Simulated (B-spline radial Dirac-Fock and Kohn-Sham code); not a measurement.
The computed values come from a radial finite-basis atomic code: relaxed Dirac-Fock hole states (ΔSCF) with Breit and QED corrections and a finite nucleus. Free atoms and ions in their tabulated ground configurations, energies from the vacuum level.

Question: Order these levels by binding energy, lowest first.
A. Cr²⁺ 3p1/2
B. Ba 4d3/2
C. Ho⁴⁺ 4f
D. At⁶⁺ 6s
E. Ru²⁺ 4s
F. Cf³⁺ 6s

Answer: C (63.26 eV), A (76.53 eV), D (85.08 eV), F (93.90 eV), B (100.6 eV), E (111.1 eV).
